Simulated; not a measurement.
Results of a calculation; reference values are marked as such.
Es+, configuration [Hg] 5f11 6p4 7s1 6d2 (not the ground configuration).

Code: a radial shooting solver on a logarithmic mesh with Libxc functionals. Model: scalar-relativistic Kohn-Sham, AM05, spin-polarised, spherical densities, point nucleus; open shells are filled with parallel spins first (spin-orbit coupling, left out, can overturn this in heavy ions).

Energy parts (eV):
| part | energy |
|---|---|
| total | -920116.06 |
| kinetic | 1123802.71 |
| electron-nucleus | -2367326.92 |
| Hartree | 337695.99 |
| exchange-correlation | -14287.83 |

Orbitals (lengths in bohr, moments of r in powers of bohr; <r^-3> diverges for s and p1/2; r(max) is where P^2 peaks; r(90%) holds 90 % of the orbital's charge):
[
 {"orbital": "1s up", "occ.": "1", "eigenvalue (eV)": "-139293.8", "<r^-3>": "-", "<1/r>": "141.9", "r(max)": "0.007040", "r(90%)": "0.0227"},
 {"orbital": "1s down", "occ.": "1", "eigenvalue (eV)": "-139293.7", "<r^-3>": "-", "<1/r>": "141.9", "r(max)": "0.007040", "r(90%)": "0.0227"},
 {"orbital": "2s up", "occ.": "1", "eigenvalue (eV)": "-26814.99", "<r^-3>": "-", "<1/r>": "33.43", "r(max)": "0.04289", "r(90%)": "0.0801"},
 {"orbital": "2s down", "occ.": "1", "eigenvalue (eV)": "-26814.87", "<r^-3>": "-", "<1/r>": "33.43", "r(max)": "0.04289", "r(90%)": "0.0801"},
 {"orbital": "2p up", "occ.": "3", "eigenvalue (eV)": "-21607.17", "<r^-3>": "65370", "<1/r>": "26.55", "r(max)": "0.03758", "r(90%)": "0.0799"},
 {"orbital": "2p down", "occ.": "3", "eigenvalue (eV)": "-21607.04", "<r^-3>": "65370", "<1/r>": "26.55", "r(max)": "0.03758", "r(90%)": "0.0799"},
 {"orbital": "3s up", "occ.": "1", "eigenvalue (eV)": "-6932.963", "<r^-3>": "-", "<1/r>": "12.21", "r(max)": "0.1221", "r(90%)": "0.194"},
 {"orbital": "3s down", "occ.": "1", "eigenvalue (eV)": "-6932.500", "<r^-3>": "-", "<1/r>": "12.21", "r(max)": "0.1221", "r(90%)": "0.194"},
 {"orbital": "3p up", "occ.": "3", "eigenvalue (eV)": "-5513.665", "<r^-3>": "16320", "<1/r>": "10.30", "r(max)": "0.1270", "r(90%)": "0.207"},
 {"orbital": "3p down", "occ.": "3", "eigenvalue (eV)": "-5513.176", "<r^-3>": "16330", "<1/r>": "10.31", "r(max)": "0.1270", "r(90%)": "0.207"},
 {"orbital": "3d up", "occ.": "5", "eigenvalue (eV)": "-4430.036", "<r^-3>": "1685", "<1/r>": "9.472", "r(max)": "0.1042", "r(90%)": "0.195"},
 {"orbital": "3d down", "occ.": "5", "eigenvalue (eV)": "-4429.618", "<r^-3>": "1685", "<1/r>": "9.473", "r(max)": "0.1042", "r(90%)": "0.195"},
 {"orbital": "4s up", "occ.": "1", "eigenvalue (eV)": "-1846.962", "<r^-3>": "-", "<1/r>": "5.347", "r(max)": "0.2710", "r(90%)": "0.406"},
 {"orbital": "4s down", "occ.": "1", "eigenvalue (eV)": "-1846.563", "<r^-3>": "-", "<1/r>": "5.346", "r(max)": "0.2710", "r(90%)": "0.406"},
 {"orbital": "4p up", "occ.": "3", "eigenvalue (eV)": "-1385.414", "<r^-3>": "4464", "<1/r>": "4.591", "r(max)": "0.2937", "r(90%)": "0.446"},
 {"orbital": "4p down", "occ.": "3", "eigenvalue (eV)": "-1385.032", "<r^-3>": "4463", "<1/r>": "4.591", "r(max)": "0.2938", "r(90%)": "0.446"},
 {"orbital": "4d up", "occ.": "5", "eigenvalue (eV)": "-972.9846", "<r^-3>": "425.8", "<1/r>": "4.143", "r(max)": "0.2962", "r(90%)": "0.472"},
 {"orbital": "4d down", "occ.": "5", "eigenvalue (eV)": "-972.5616", "<r^-3>": "425.9", "<1/r>": "4.143", "r(max)": "0.2962", "r(90%)": "0.472"},
 {"orbital": "4f up", "occ.": "7", "eigenvalue (eV)": "-552.9038", "<r^-3>": "97.97", "<1/r>": "3.805", "r(max)": "0.2534", "r(90%)": "0.476"},
 {"orbital": "4f down", "occ.": "7", "eigenvalue (eV)": "-552.3646", "<r^-3>": "97.99", "<1/r>": "3.805", "r(max)": "0.2534", "r(90%)": "0.476"},
 {"orbital": "5s up", "occ.": "1", "eigenvalue (eV)": "-432.3082", "<r^-3>": "-", "<1/r>": "2.470", "r(max)": "0.5523", "r(90%)": "0.813"},
 {"orbital": "5s down", "occ.": "1", "eigenvalue (eV)": "-430.8452", "<r^-3>": "-", "<1/r>": "2.472", "r(max)": "0.5520", "r(90%)": "0.813"},
 {"orbital": "5p up", "occ.": "3", "eigenvalue (eV)": "-284.7491", "<r^-3>": "1146", "<1/r>": "2.095", "r(max)": "0.6189", "r(90%)": "0.931"},
 {"orbital": "5p down", "occ.": "3", "eigenvalue (eV)": "-283.0117", "<r^-3>": "1149", "<1/r>": "2.098", "r(max)": "0.6185", "r(90%)": "0.930"},
 {"orbital": "5d up", "occ.": "5", "eigenvalue (eV)": "-144.4024", "<r^-3>": "91.25", "<1/r>": "1.756", "r(max)": "0.6913", "r(90%)": "1.10"},
 {"orbital": "5d down", "occ.": "5", "eigenvalue (eV)": "-142.3441", "<r^-3>": "91.80", "<1/r>": "1.761", "r(max)": "0.6904", "r(90%)": "1.10"},
 {"orbital": "6s up", "occ.": "1", "eigenvalue (eV)": "-71.4720", "<r^-3>": "-", "<1/r>": "1.048", "r(max)": "1.159", "r(90%)": "1.80"},
 {"orbital": "6s down", "occ.": "1", "eigenvalue (eV)": "-68.1926", "<r^-3>": "-", "<1/r>": "1.053", "r(max)": "1.156", "r(90%)": "1.79"},
 {"orbital": "6p up", "occ.": "3", "eigenvalue (eV)": "-36.9810", "<r^-3>": "177.5", "<1/r>": "0.8117", "r(max)": "1.407", "r(90%)": "2.30"},
 {"orbital": "6p down", "occ.": "1", "eigenvalue (eV)": "-33.4417", "<r^-3>": "178.8", "<1/r>": "0.8133", "r(max)": "1.403", "r(90%)": "2.30"},
 {"orbital": "5f up", "occ.": "7", "eigenvalue (eV)": "-17.5394", "<r^-3>": "10.74", "<1/r>": "1.192", "r(max)": "0.8488", "r(90%)": "1.79"},
 {"orbital": "5f down", "occ.": "4", "eigenvalue (eV)": "-14.7251", "<r^-3>": "11.03", "<1/r>": "1.206", "r(max)": "0.8434", "r(90%)": "1.77"},
 {"orbital": "7s up", "occ.": "1", "eigenvalue (eV)": "-11.7089", "<r^-3>": "-", "<1/r>": "0.3878", "r(max)": "2.871", "r(90%)": "4.64"},
 {"orbital": "6d up", "occ.": "2", "eigenvalue (eV)": "-9.6139", "<r^-3>": "6.134", "<1/r>": "0.4930", "r(max)": "2.049", "r(90%)": "3.94"},
 {"orbital": "7s down", "occ.": "0", "eigenvalue (eV)": "-9.3696", "<r^-3>": "-", "<1/r>": "0.3591", "r(max)": "2.993", "r(90%)": "5.08"},
 {"orbital": "6d down", "occ.": "0", "eigenvalue (eV)": "-6.6345", "<r^-3>": "5.121", "<1/r>": "0.4550", "r(max)": "2.099", "r(90%)": "4.53"}
]

The highest occupied level is 6d up at -9.614 eV. Spin moment in Bohr magnetons: 8. The density falls to 0.001 e/bohr^3 at r = 4.56 bohr. Summed over all electrons, <r^2> = 72.92 bohr^2, which gives a Langevin (diamagnetic) susceptibility term of -57.8 x 10^-6 cm^3/mol.

Run on one thread of a shared host, so times are rough (Intel(R) Xeon(R) Platinum 8488C): 0.44 s of CPU time, 0.48 s wall, 16 iterations on 2686 mesh points.
